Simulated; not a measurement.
Computed with an electronic-structure code on PBE0-D4/def2-TZVP structures; ΔE is electronic, products minus reactants. CBS: MP2 limit from def2 TZ/QZ plus the TZ coupled-cluster correction, frozen cores. This one scheme is used for every species. Functionals use def2-TZVPP. One conformer a species, not always the lowest.

Consider the hydrogenolysis of a C–N bond: `NC1=C[SiH2]C1` + H₂ → `C1=C[SiH2]C1` + NH₃.

Problem. Is it downhill or uphill in electronic energy at CCSD(T)/CBS, and by how much? (Best estimate.)

Solution. The calculation gave: Downhill: ΔE = -38.2 kJ/mol.

Problem. What do these levels give: PBE-D4, revPBE-D4, r2SCAN0-D4, PBE0, LC-ωPBE, MP2/def2-SVP, CCSD/def2-SVP, HF/def2-TZVPP, MP2/def2-TZVPP, CCSD/def2-TZVPP, HF/CBS(def2), CCSD/CBS(def2)? (Best estimate.)

Solution. Computed: PBE-D4 -19.4, revPBE-D4 -15.7, r2SCAN0-D4 -25.1, PBE0 -28.9, LC-ωPBE -30.7, MP2/def2-SVP -19.5, CCSD/def2-SVP -31.6, HF/def2-TZVPP -50.5, MP2/def2-TZVPP -30.8, CCSD/def2-TZVPP -42.7, HF/CBS(def2) -50.7, CCSD/CBS(def2) -42.7 kJ/mol.

Largest T1 diagnostic among the species: 0.012.

The D4 term adds +8.3 kJ/mol with B3LYP and +4.6 kJ/mol with PBE0; it sums over pairs of atoms, weighted by their polarisabilities, and B3LYP, whose exchange is more repulsive, gets the larger term. At CCSD(T), def2-SVP lies +10.9 kJ/mol from the extrapolated value and def2-TZVPP −0.0 kJ/mol.

B3LYP here is the variant with VWN-RPA as its local correlation; programs differ in this.

Wall times of runs on species here (2 to 12 atoms): revPBE-D4/def2-TZVPP single point (4 runs), 0.1 to 2.4 s each; PBE-D4/def2-TZVPP single point (4 runs), 0.1 to 3 s each; r2SCAN0-D4/def2-TZVPP single point (4 runs), 0.15 to 6 s each; PBE0-D4/def2-TZVP vibrational analysis (4 runs), 0.15 s to 2.8 min each. They ran on 2 to 4 threads of AMD EPYC 7R13 or Arm Neoverse V2 (where recorded). Some hosts were shared, and the program was a development build.
